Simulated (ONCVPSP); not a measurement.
# Hg (Z = 80): excitation energies, all-electron against ONCV

| Property | Result |
| --- | --- |
| Element | Hg (Z = 80) |
| Generator | ONCVPSP 4.0.1 |
| Type | optimised norm-conserving Vanderbilt (ONCV) |
| Functional | LDA (Perdew-Zunger) |
| Relativity | fully relativistic |
| Frozen core | [Kr] 4d10 4f14 |
| Valence charge | 20 |
| Reference configuration | 5s2 5p6 5d10 6s2 |
| Partial waves | 5s+6s: rc 1.55 bohr, ncon 4, nbas 9, qcut 7.3 1/bohr, 2 projectors; 5p: rc 1.05 bohr, ncon 3, nbas 7, qcut 6.5 1/bohr, 1 projector; 5d: rc 1.70 bohr, ncon 4, nbas 8, qcut 7.2 1/bohr, 2 projectors, debl 0.6 Ha |
| Local potential | polynomial inside 0.85 bohr (lpopt 5, dvloc0 0 Ha) |
| Core correction | Teter function, fcfact 1.75, rcfact 1.15 |

Open shells are filled in proportion to 2j + 1.

Energies are relative to the spin-unpolarised reference configuration 5s2 5p6 5d10 6s2; without spin polarisation the order of configurations can differ from experiment. Not all tests gave a result: 1 of 4 tests not solved or not reliable.

```json
{"valence configuration": "5s2 5p6 5d10 6s1", "charge": "+1", "ΔE all-electron (eV)": "11.059", "error AE − PS (meV)": "-0.9"}
{"valence configuration": "5s2 5p6 5d10 6s0", "charge": "+2", "ΔE all-electron (eV)": "30.462", "error AE − PS (meV)": "-5.5"}
{"valence configuration": "5s2 5p6 5d9 6s0", "charge": "+3", "ΔE all-electron (eV)": "66.280", "error AE − PS (meV)": "-2.6"}
```

Note: ghosts flagged at negative energy: s at -95.3 eV; GHOST(+) flagged for p3/2 at 4.0 eV, p1/2 at 48.5 eV. A true bound ghost makes a file unfit for plane-wave use.

Timing: the ONCVPSP run behind this took 6.2 s on one thread (processor not recorded).
